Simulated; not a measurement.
Trial structure: Ga2Br2, start arrangement: linear.

```xyz
4

Ga     0.0000     0.0000    -1.2200
Ga     0.0000     0.0000     1.2200
Br     0.0000     0.0000    -3.6400
Br     0.0000     0.0000     3.6400
```
Charge 0, spin multiplicity 1.

Calculation: PBE-D3(BJ)/def2-TZVP, restricted.

After 9 energy evaluations the energy has fallen by 156.4 kJ/mol and it ends as separated BrGa + BrGa (closest contact Ga1···Ga2 4.3 Å). Against the start: No longer counted as bonds: Ga1–Ga2 (2.44 → 4.33 Å). The end point (D∞h): no bound minimum reached, the pieces drift apart (imaginary modes left, in cm⁻¹: 17i, 17i, 8i, 8i; the symmetry of the start may hold them in an orientation that does not bind).

Final geometry:
```xyz
4

Ga     0.0000     0.0000    -2.1673
Ga     0.0000     0.0000     2.1673
Br     0.0000     0.0000    -4.5577
Br     0.0000     0.0000     4.5577
```

Another start of this set ends 68.7 kJ/mol lower at this level ([Ga]1<-[Br][Ga]<-[Br]1; D2h). Distances between the pieces and their soft modes are only loosely converged. Bonds are judged by distance (1.2 times the sum of covalent radii, 1.32 for bridging hydrogen, 1.5 where pieces are held stiffly; atoms across a flat four-ring of two O, N, S or halogen bridges, and doubly bridged s-block atoms, are not joined).
